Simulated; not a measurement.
All-electron atom: Yb I in [Xe] 4f13 5d1 6s2 (not the ground configuration). All-electron calculation, scalar-relativistic Kohn-Sham, LDA (Slater exchange, Perdew-Wang correlation), spin-unpolarised, spherical densities, finite nucleus; Fermi nuclear charge, rms radius 5.3108 fm. Program: a radial shooting solver on a logarithmic mesh with Libxc functionals.

Normalised radial functions P(r) = r R(r), r in bohr:

r,4d,5s
0.002458,0.0002,0.1037
0.00391,0.0006,0.1367
0.006219,0.0020,0.1656
0.00989,0.0068,0.1707
0.01573,0.0229,0.1182
0.02502,0.0715,-0.0220
0.03979,0.1998,-0.2109
0.06328,0.4646,-0.2530
0.1006,0.7950,0.0666
0.1601,0.7426,0.3940
0.2525,-0.1898,-0.0541
0.4016,-1.3428,-0.5748
0.6388,-1.2706,0.2647
1.016,-0.4633,1.0769
1.616,-0.0599,0.6678
2.57,-0.0019,0.1348
4.087,0.0000,0.0071
6.5,0.0000,0.0001
10.34,0.0000,0.0000

4d: eigenvalue -185.22 eV, 1 radial node at r = 0.236 bohr, <r> = 0.559 bohr, 90 % of the charge inside 0.840 bohr. 5s: eigenvalue -59.457 eV, 4 radial nodes at r = 0.0236, 0.0940, 0.245, 0.578 bohr, <r> = 1.19 bohr, 90 % of the charge inside 1.72 bohr.

Timing: the calculation behind this took 0.21 s of wall time on one thread (processor not recorded).
